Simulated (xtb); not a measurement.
xtb input (GFN1-xTB):

```bash
xtb mol.xyz --gfn 1 --sp --chrg 1 --uhf 0
```
mol.xyz:
```
2

Be    -0.00000000    -0.00000000    -1.39842396
Cl     0.00000000     0.00000000     0.32904093
```

End of the output:

```
         :::::::::::::::::::::::::::::::::::::::::::::::::::::
         ::                     SUMMARY                     ::
         :::::::::::::::::::::::::::::::::::::::::::::::::::::
         :: total energy              -4.513415482740 Eh    ::
         :: gradient norm              0.012987165518 Eh/a0 ::
         :: HOMO-LUMO gap              2.190018572265 eV    ::
         ::.................................................::
         :: SCC energy                -4.544899520511 Eh    ::
         :: -> electrostatic           0.141209319927 Eh    ::
         :: repulsion energy           0.031866971205 Eh    ::
         :: dispersion energy         -0.000382933434 Eh    ::
         :: halogen bond corr.         0.000000000000 Eh    ::
         :: add. restraining           0.000000000000 Eh    ::
         :: total charge               1.000000000000 e     ::
         :::::::::::::::::::::::::::::::::::::::::::::::::::::

           -------------------------------------------------
          |                Property Printout                |
           -------------------------------------------------

    * Orbital Energies and Occupations

         #    Occupation            Energy/Eh            Energy/eV
      -------------------------------------------------------------
         1        2.0000           -1.1750881             -31.9758
         2        2.0000           -0.7316648             -19.9096
         3        2.0000           -0.7161381             -19.4871
         4        2.0000           -0.7161381             -19.4871 (HOMO)
         5                         -0.6356564             -17.2971 (LUMO)
         6                         -0.4924808             -13.4011
         7                         -0.4924808             -13.4011
         8                         -0.3198638              -8.7039
         9                         -0.3084612              -8.3937
        10                         -0.3084612              -8.3937
        11                         -0.2748588              -7.4793
        12                         -0.2748588              -7.4793
        13                          0.0239209               0.6509
      -------------------------------------------------------------
                  HL-Gap            0.0804817 Eh            2.1900 eV
             Fermi-level           -0.6758972 Eh          -18.3921 eV

  Mulliken/CM5 charges         n(s)   n(p)   n(d)
     1Be    0.85124  1.00001   0.381  0.768  0.000
     2Cl    0.14876 -0.00001   1.910  4.947 -0.006

Wiberg/Mayer (AO) data.
largest (>0.10) Wiberg bond orders for each atom

 ---------------------------------------------------------------------------
Note: The following floating-point exceptions are signalling: IEEE_DENORMAL
normal termination of xtb
     #   Z sym  total        # sym  WBO       # sym  WBO       # sym  WBO
 ---------------------------------------------------------------------------
     1   4 Be   1.858 --     2 Cl   1.858
     2  17 Cl   1.858 --     1 Be   1.858
 ---------------------------------------------------------------------------

Topologies differ in total number of bonds
Writing topology from bond orders to xtbtopo.mol

 dipole moment from electron density (au)
     X       Y       Z
   0.0000   0.0000  -2.9875  total (Debye):    7.593

           -------------------------------------------------
          | TOTAL ENERGY               -4.513415482740 Eh   |
          | GRADIENT NORM               0.012987165518 Eh/α |
          | HOMO-LUMO GAP               2.190018572265 eV   |
           -------------------------------------------------

------------------------------------------------------------------------
------------------------------------------------------------------------
 total:
 SCF:
```
